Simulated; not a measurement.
Fm XCVIII, 3 electrons, occupied as [He] 2s1.

Method: scalar-relativistic Kohn-Sham, LB94 model potential, spin-polarised, spherical densities, finite nucleus; open shells are filled with parallel spins first (spin-orbit coupling, left out, can overturn this in heavy ions); Fermi nuclear charge, rms radius 5.89 fm (estimated from 0.836 A^(1/3) + 0.57 fm); computed with a radial shooting solver on a logarithmic mesh with Libxc functionals.

Energy parts (Ry):
part                   energy
kinetic            37952.9064
electron-nucleus  -64728.9810
Hartree              450.3910
(The LB94 potential has no energy functional, so no total or exchange-correlation energy is given.)

Orbitals (lengths in bohr, moments of r in powers of bohr; r(90%) holds 90 % of the orbital's charge):
[
 {"orbital": "1s up", "occ.": "1", "eigenvalue (Ry)": "-11616.03", "r(90%)": "0.0223"},
 {"orbital": "1s down", "occ.": "1", "eigenvalue (Ry)": "-11614.17", "r(90%)": "0.0223"},
 {"orbital": "2s down", "occ.": "0", "eigenvalue (Ry)": "-2985.555", "r(90%)": "0.0758"},
 {"orbital": "2s up", "occ.": "1", "eigenvalue (Ry)": "-2984.796", "r(90%)": "0.0759"}
]

The highest occupied level is 2s up at -40610 eV. The configuration is held as typed, so some empty levels lie below it. The electron density at the nucleus is 1.231e+07 e/bohr^3 (large components only). For comparison, the ionisation energy in NIST's Atomic Spectra Database is 40482 eV (theoretical). In exact Kohn-Sham theory the highest level is minus the ionisation energy, but local and semilocal functionals leave it too shallow, through self-interaction and a potential that decays too fast; potentials with the right tail come closer. The density falls to 0.001 e/bohr^3 at r = 0.20 bohr. The spin density at the nucleus is 1003086 e/bohr^3 (1s 7989, 2s 995097). Summed over all electrons, <r^2> = 0.003215 bohr^2, which gives a Langevin (diamagnetic) susceptibility term of -0.00255 x 10^-6 cm^3/mol.

The calculation behind this took 0.05 s of wall time on one thread (processor not recorded).
